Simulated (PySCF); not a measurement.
Choosing a molecule for a target property.

Each SMILES stands for a single optimised conformer of the isolated species, non-relativistic unless stated; the electronic structure was computed with PySCF and density fitting.

Dipoles, sizes and rotational constants follow the conformer. The torsions of the flexible species, by atom-mapped SMILES:
- `[Cl:1][CH2:2][CH2:3][c:4]1[n:5][cH:6][s:7][n:8]1`: Cl1–C2–C3–C4 -63°, C2–C3–C4–N5 -53°
- `[H]/[N:7]=[CH:6]\[CH:5]=[C:4]=[C:3]=[CH:2][CH3:1]`: C4–C5–C6–N7 180°
- `[CH:1]#[C:2]/[C:3]([CH:4]=[CH2:5])=[N:6]\[CH3:7]`: C2–C3–C4–C5 0°
- `[CH2:1]=[C:2]([CH2:3][F:4])[O:5][SiH3:6]`: C1–C2–C3–F4 0°, C1–C2–O5–Si6 180°
- `[CH2:1]=[CH:2]/[CH:3]=[CH:4]\[C:5]1=[N:6][CH2:7]1`: C1–C2–C3–C4 180°, C3–C4–C5–N6 0°
- `[CH3:1][N:2]([CH3:3])[CH:4]=[S:5]`: C1–N2–C4–S5 180°
- `[CH2:1]=[CH:2]/[CH:3]=[CH:4]/[CH2:5][C:6]#[N:7]`: C1–C2–C3–C4 180°, C3–C4–C5–C6 119°
- `[O:1]=[C:2]([SiH3:3])[CH2:4][CH2:5][F:6]`: O1–C2–C4–C5 117°, C2–C4–C5–F6 66°

Question: Wanted: static isotropic polarisability above 88 au (PBE0/def2-SVPD) and lowest singlet excitation above 3.74 eV (TDDFT PBE0/def2-SVPD), at GFN2-xTB geometries. Which candidate meets both?
A. `C#C/C(C=C)=N\C`
B. `ClCCc1ncsn1`
C. `CC=C=C=C/C=N\[H]`
D. `C=C/C=C\C1=NC1`
E. `C=C(CF)O[SiH3]`
F. `CN(C)C=S`

Answer: B. Computed values:
```
         species  static isotropic polarisability  lowest singlet excitation
  C=C(CF)O[SiH3]                          68.2 au                    5.72 eV
        CN(C)C=S                          72.1 au                    3.51 eV
  C#C/C(C=C)=N\C                          81.8 au                    4.02 eV
  C=C/C=C\C1=NC1                          86.4 au                    3.80 eV
     ClCCc1ncsn1                          88.9 au                    5.23 eV
CC=C=C=C/C=N\[H]                         102.7 au                    3.69 eV
```

Question: Wanted: smallest rotational constant between 1.1 GHz and 1.4 GHz (GFN2-xTB) and HOMO–LUMO gap above 6.2 eV (PBE0/def2-SVPD), at GFN2-xTB geometries. Which candidate meets both?
A. `S=CN(C)C`
B. `O=C([SiH3])CCF`
C. `ClCCC1=NSC=N1`
D. `C#C/C(C=C)=N\C`
E. `C(=C=C=CC)/C=N\[H]`
F. `C=C(CF)O[SiH3]`
G. `C=C/C=C/CC#N`

Answer: F. Computed values:
| species | smallest rotational constant | HOMO–LUMO gap |
| --- | --- | --- |
| ClCCC1=NSC=N1 | 0.814 GHz | 6.55 eV |
| C(=C=C=CC)/C=N\[H] | 0.869 GHz | 4.64 eV |
| C=C/C=C/CC#N | 0.968 GHz | 5.91 eV |
| C=C(CF)O[SiH3] | 1.291 GHz | 6.86 eV |
| C#C/C(C=C)=N\C | 1.462 GHz | 5.69 eV |
| O=C([SiH3])CCF | 1.538 GHz | 5.55 eV |
| S=CN(C)C | 1.997 GHz | 5.23 eV |

Question: Wanted: lowest triplet excitation (Tamm–Dancoff) above 3 eV (TDA PBE0/def2-SVPD) and electronic spatial extent ⟨r²⟩ about the centre of nuclear charge above 900 bohr² (PBE0/def2-SVPD), at GFN2-xTB geometries. Which candidate meets both?
A. `C=C/C=C\C1=NC1`
B. `C=C(CF)O[SiH3]`
C. `C(Cc1ncsn1)Cl`
D. `[H]/N=C\C=C=C=CC`
E. `O=C([SiH3])CCF`
F. `C#C/C(C=C)=N\C`

Answer: C. Computed values:
```
         species  lowest triplet excitation (Tamm–Dancoff)  electronic spatial extent ⟨r²⟩ about the centre of nuclear charge
[H]/N=C\C=C=C=CC                                   2.28 eV                                                         1280 bohr²
  C=C/C=C\C1=NC1                                   2.38 eV                                                          920 bohr²
  O=C([SiH3])CCF                                   2.71 eV                                                          780 bohr²
  C#C/C(C=C)=N\C                                   3.10 eV                                                          818 bohr²
   C(Cc1ncsn1)Cl                                   4.04 eV                                                         1418 bohr²
  C=C(CF)O[SiH3]                                   4.29 eV                                                          878 bohr²
```

Question: Wanted: dipole moment between 2 D and 3 D (PBE0/def2-SVPD) and HOMO energy above -7.1 eV (PBE0/def2-SVPD), at GFN2-xTB geometries. Which candidate meets both?
A. `C(C)=C=C=C/C=N\[H]`
B. `C#C/C(C=C)=N\C`
C. `CN(C)C=S`
D. `ClCCc1ncsn1`
E. `C=C/C=C\C1=NC1`
F. `C=C/C=C/CC#N`

Answer: E. Computed values:
```csv
species,dipole moment,HOMO energy
C#C/C(C=C)=N\C,1.80 D,-7.39 eV
ClCCc1ncsn1,2.23 D,-7.96 eV
C=C/C=C\C1=NC1,2.70 D,-7.00 eV
C(C)=C=C=C/C=N\[H],3.68 D,-6.89 eV
C=C/C=C/CC#N,4.06 D,-7.16 eV
CN(C)C=S,5.06 D,-6.05 eV
```

Run times: 8 timed runs behind this (TDDFT PBE0/def2-SVPD; inputs of 12 to 14 atoms) took 16 to 69 s of wall time each (median 26 s), on one thread of various Arm Neoverse and Intel Xeon processors (where recorded). Some hosts were shared, so the times are rough.
